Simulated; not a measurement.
Results of a calculation; reference values are marked as such.
Task: The mean radii <r> (bohr) of the occupied orbitals of an atom or ion are listed with their occupations. Level of theory: Dirac Kohn-Sham, LB94 model potential, spin-unpolarised, spherical densities, finite nucleus; Fermi nuclear charge, rms radius of each element as measured or else 0.836 A^(1/3) + 0.57 fm (a radial shooting solver on a logarithmic mesh with Libxc functionals).

orbital  occ.      <r>
1s1/2       2  0.01259
2s1/2       2  0.05186
2p1/2       2  0.04159
2p3/2       4  0.05248
3s1/2       2   0.1336
3p1/2       2   0.1248
3p3/2       4   0.1431
3d3/2       4   0.1227
3d5/2       6   0.1280
4s1/2       2   0.2654
4p1/2       2   0.2595
4p3/2       1   0.2857

Name the element and its charge. Open shells, if any, fill j = l - 1/2 first.

Result: Z = 97, berkelium, charge +64: Bk64+ in [Ar] 3d10 4s2 4p3. The 1s radius gives Z: for a bare nucleus <r> = (2 gamma + 1)/(2Z) with gamma = sqrt(1 - (Z/c)^2), 0.01244 bohr for Z = 97, and screening makes it slightly larger (0.01259 here). The occupations add up to 33, and the charge is Z minus that.

Run time: the calculation behind this took 0.11 s of wall time on one thread (processor not recorded).
